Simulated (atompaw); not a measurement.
**Cutoff test, zinc, PAW (atompaw)**

| Quantity | Value |
| --- | --- |
| Element | Zn |
| Generator | atompaw 4.2.0.5 |
| Type | PAW |
| Functional | PBEsol |
| Relativity | scalar-relativistic |
| Frozen core | [Ne] |
| Valence charge | 20 |
| Reference configuration | 3s2 3p6 3d10 4s2 4p0 |
| Partial waves | 3s (bound): rc 1.05 bohr; 4s (bound): rc 1.05 bohr; 3p (bound): rc 0.90 bohr; 4p (bound, empty): rc 1.05 bohr; 3d (bound): rc 1.05 bohr; 3d channel at 3.95 Ry: rc 0.80 bohr |
| Local potential | bessel scheme, radius 0.95 bohr |
| Core correction | smooth core density matched at 1.00 bohr |
| Augmentation charge | sinc compensation charge, radius 1.00 bohr; PAW radius 1.05 bohr; waves and projectors: custom rrkj vanderbiltortho |

The pseudo-atom Hamiltonian at the reference potential is diagonalised in spherical Bessel functions j_l(qr) that vanish at 20 bohr, with q² up to the cutoff. All-electron valence levels (Ry): 3s -9.4757, 4s -0.4409, 3p -6.1192, 4p -0.0790, 3d -0.7474.

Question: How do the lowest levels (Ry) of each channel move with the cutoff, and are there ghosts?

Answer:

| cutoff (Ry) | s #1 | s #2 | p #1 | p #2 | d #1 | d #2 | f #1 | f #2 | Σ f·Δε (mRy) |
| --- | --- | --- | --- | --- | --- | --- | --- | --- | --- |
| 8 | -7.2784 | -0.2524 | -1.7423 | 0.0033 | 0.0667 | 0.1542 | 0.1146 | 0.2444 | 39174.5 |
| 15 | -8.6947 | -0.3398 | -3.7051 | -0.0236 | 0.0664 | 0.1521 | 0.1146 | 0.2444 | 24387.4 |
| 21 | -9.1956 | -0.3819 | -4.5982 | -0.0370 | 0.0658 | 0.1469 | 0.1146 | 0.2444 | 17936.9 |
| 35 | -9.4402 | -0.4151 | -5.6570 | -0.0572 | -0.1181 | 0.0693 | 0.1146 | 0.2444 | 9188.9 |
| 50 | -9.4741 | -0.4321 | -5.9489 | -0.0663 | -0.5643 | 0.0678 | 0.1146 | 0.2444 | 2874.1 |
| 60 | -9.4749 | -0.4370 | -6.0307 | -0.0703 | -0.6690 | 0.0677 | 0.1146 | 0.2444 | 1324.7 |
| 90 | -9.4755 | -0.4407 | -6.1139 | -0.0779 | -0.7447 | 0.0676 | 0.1146 | 0.2444 | 60.2 |
| 120 | -9.4757 | -0.4408 | -6.1179 | -0.0790 | -0.7465 | 0.0676 | 0.1146 | 0.2444 | 18.0 |
| 180 | -9.4757 | -0.4409 | -6.1189 | -0.0790 | -0.7474 | 0.0676 | 0.1146 | 0.2444 | 2.4 |
| 230 | -9.4757 | -0.4409 | -6.1190 | -0.0790 | -0.7474 | 0.0676 | 0.1146 | 0.2444 | 1.1 |
| 350 | -9.4757 | -0.4409 | -6.1191 | -0.0790 | -0.7475 | 0.0676 | 0.1146 | 0.2444 | 0.2 |
| 400 | -9.4757 | -0.4409 | -6.1191 | -0.0790 | -0.7475 | 0.0676 | 0.1146 | 0.2444 | 0.0 |

Result: no extra level below or beside the all-electron valence levels (s, p, d, f tested); 10 mRy is reached at 160 Ry and 1 mRy at 260 Ry.

Run time: the atompaw run behind this took 12 s on one thread (processor not recorded).
